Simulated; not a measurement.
The numbers below are computed, except where a source is named.
All-electron atom: No in [Rn] 5f14 7p2 (not the ground configuration). Level of theory: Dirac Kohn-Sham, BLYP, spin-unpolarised, spherical densities, point nucleus; open shells fill j = l - 1/2 first (a radial shooting solver on a logarithmic mesh with Libxc functionals).

Radial electron density D(r) = 4 pi r^2 rho(r):

r (bohr),D(r) (e/bohr)
0.001141,49.10
0.001349,58.83
0.001596,69.94
0.001888,82.38
0.002233,95.97
0.002642,110.4
0.00315,125.7
0.003727,139.8
0.004409,152.4
0.005215,162.2
0.006169,168.2
0.007298,169.7
0.008633,166.6
0.01021,159.9
0.01208,152.0
0.01429,146.4
0.0169,146.6
0.02,155.0
0.02365,170.6
0.02798,188.5
0.0331,200.8
0.03916,200.7
0.04632,187.9
0.05479,171.5
0.06481,165.5
0.07667,176.9
0.0907,195.6
0.1082,199.9
0.1279,177.7
0.1513,145.9
0.179,132.5
0.2118,143.3
0.2505,152.0
0.2963,133.1
0.3506,94.69
0.4147,64.73
0.4906,55.44
0.5803,55.05
0.6865,50.03
0.812,39.68
0.9606,29.33
1.136,21.31
1.344,14.94
1.59,9.592
1.881,5.454
2.225,2.773
2.632,1.377
3.114,0.8056
3.713,0.6051
4.392,0.5056
5.195,0.3868
6.146,0.2505
7.27,0.1328
8.6,0.05618
10.17,0.01852
12.03,0.004627
14.24,0.0008446
16.84,0.0001076

D(r) has 5 maxima, at r = 0.00707, 0.0359, 0.102, 0.247, 0.549 bohr, and minima at 0.0155, 0.0633, 0.178, 0.519 bohr, inside which lie 2.14, 10.74, 30.25, 64.49 electrons.

Cost: the calculation behind this took 0.27 s of wall time on one thread (processor not recorded).
